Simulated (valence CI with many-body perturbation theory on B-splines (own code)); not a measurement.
## Ra³⁷⁺ in brief

Calculated by valence CI with perturbative core correlation (CI+MBPT): five valence electrons over a frozen Dirac-Fock core [Kr] 4d10, radial functions for each j: 7 s, 7 p, 7 d, 7 f, 4 g, 2 h, with the one-electron correlation potential Σ1, the two-electron term Σ2, the three-electron term Σ3, Breit, model QED; selected CI, second order for the rest, scaled by the run's own slope (own B-spline code, finite nucleus).

No measured spectrum was set against this ion. As an estimate, large intervals hold to a few tenths of a per cent, small ones and those within an open d or f shell to about a per cent. Among the levels kept, up to 960 cm⁻¹ of a level comes from second order outside the variational space, and about a tenth of that is noise between levels of different J, which matters for small intervals. Only levels of the ground parity were solved; by the run's estimate the other parity begins above the list, which can be wrong where configurations are misplaced.

Levels are named by their leading jj configuration (3d3/2^4 stands for four electrons in 3d with j = 3/2), which in mixed levels can hold well under half, so a name can repeat and another be missing.

Rates and lifetimes use the calculated energies. Strong lines usually hold to 10 to 20 %, long lifetimes can be off by a factor of two.

Q: What is the ground level?

A: (4f5/2^5) J=5/2, composition 36 % 4f5 4G° + 29 % 4f5 6H° + 15 % 4f5 2F°, g = 0.647.

Q: What is the ionisation energy?

A: 1592.3 eV; NIST lists 1610 ± 80 eV (theoretical).

Q: Name the longest-lived excited levels whose lifetime is computed, and their main decay.

A: (4f5/2^3 4f7/2^2) J=21/2 at 193630 cm⁻¹ lives 975 ms, mostly by M1 to (4f5/2^3 4f7/2^2) J=19/2. The lifetime of (4f5/2^4 4f7/2) J=15/2 is too uncertain to give, and may be longer.

Q: How well does LS coupling describe the low levels?

A: Among the lowest 20 levels the leading LS term, summed over configurations, holds 37 % on average. For single configurations the figures are 37 % in LS and 74 % in jj coupling. Terms mix most in the J = 5/2 level at 149050 cm⁻¹, where the leading one holds 20 %.

Cost: the calculation behind this took 6.2 min of wall time on one thread of Intel Xeon at 2.3 GHz. The host was shared, so the time is rough.
